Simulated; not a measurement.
Molecule: CH₉N₃Si, charge 0, multiplicity 1. 
Structure (B3LYP-D3(BJ)/def2-TZVP minimum search):
```xyz
14

Si    -0.0256     0.0040     0.0062
C      1.7285    -0.4524    -0.4638
N     -0.3742    -0.9184     1.4226
N     -0.9506    -0.1876    -1.4382
N     -0.3696     1.6165     0.4874
H      2.0719     0.1462    -1.3094
H      2.4105    -0.2831     0.3714
H      1.8104    -1.5053    -0.7493
H     -1.2672    -0.8307     1.8825
H     -0.0002    -1.8475     1.5325
H     -1.9374     0.0191    -1.4442
H     -0.7306    -0.9215    -2.0926
H     -0.0948     1.9508     1.3963
H     -0.4151     2.3569    -0.1931
```
Charge 0, spin multiplicity 1.

Basis-set convergence of Hartree-Fock and MP2 correlation energies (hartree) with the program. Correlated levels leave the core frozen unless marked. Spin-orbit coupling is left out. No relativistic terms.

```tsv
basis	functions	E(HF)	E(corr, MP2)
cc-pV(D+d)Z	124	-495.51506	-0.75977
cc-pV(T+d)Z	285	___	___
```

### Question
What belongs in the gaps?

### Answer

- cc-pV(T+d)Z, E(HF): -495.61172
- cc-pV(T+d)Z, E(corr, MP2): -0.95061
